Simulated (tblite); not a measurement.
`[CH2]C(=C)O[SiH3]` [radical] (doublet state). The geometry is computed with GFN2-xTB (gas phase). This method treats the open shell by occupation alone, without spin polarisation.

```
atom  x, y, z in Å
C1    -1.7754    0.7974    0.7047
C2    -0.7253    0.0796    0.1684
C3    -0.8809   -1.1644   -0.4000
O4     0.4917    0.6725    0.2303
Si5    1.9862    0.2544   -0.2427
H6    -1.6062    1.7649    1.1377
H7    -2.7716    0.4007    0.6969
H8    -1.8501   -1.6217   -0.4420
H9    -0.0444   -1.6976   -0.8089
H10    2.7068    1.4384    0.1954
H11    2.4280   -0.9720    0.4265
H12    2.0425    0.0470   -1.6923
```

(1) Work out the bond lengths C1–C2, C1–H7, C2–O4, C3–H8, Si5–H11, Si5–H12 in bohr.

(2) Give the dihedral angles C1–C2–C3–H9, C1–C2–O4–Si5, H7–C1–C2–C3.

(3) How far are the heavy atoms from their best plane (unweighted least squares)?

(4) How far apart are these pairs, which share no bond: C2···H11, C2···H12, C3···Si5, C3···H6, H6···H12, H10···H12?

(5) Write the matrix of distances between heavy atoms (Å, lower triangle).

## Answers

(1) For C1–C2 the difference vector is (1.0501, -0.7178, -0.5363) Å, of length 1.3804 Å. 1 bohr = 0.529177 Å. C1–C2 2.609; C1–H7 2.026; C2–O4 2.561; C3–H8 2.027; Si5–H11 2.769; Si5–H12 2.769 bohr.

(2) C1–C2–C3–H9 180° (antiperiplanar); C1–C2–O4–Si5 180° (antiperiplanar); H7–C1–C2–C3 0° (synperiplanar). Dihedral signs follow IUPAC: positive where, seen along the central bond, the front bond turns clockwise onto the rear one.

(3) 0.000 Å rms; none is more than 0.001 Å off.

(4) C2···H11 3.334 Å (3 bonds apart); C2···H12 3.335 Å (3 bonds apart); C3···Si5 3.203 Å (3 bonds apart); C3···H6 3.387 Å (3 bonds apart); H6···H12 4.927 Å (5 bonds apart); H10···H12 2.437 Å (2 bonds apart).

(5) 
```
C1    0.000
C2    1.380  0.000
C3    2.423  1.377  0.000
O4    2.320  1.355  2.378  0.000
Si5   3.917  2.748  3.203  1.622  0.000
```

The point group is Cs within 0.08 Å; differences among equivalent distances and angles are scatter left by the optimiser. Its GFN2-xTB frequencies are all real (lowest 63 cm⁻¹).

One conformer stands for the species.

Wall-clock times with 12 atoms in the input: GFN2-xTB geometry optimisation, 0.17 s; GFN2-xTB harmonic vibrations run, 0.24 s. They ran on one thread of Arm Neoverse V1. This isn't a like-for-like benchmark. The hosts were shared with other jobs.
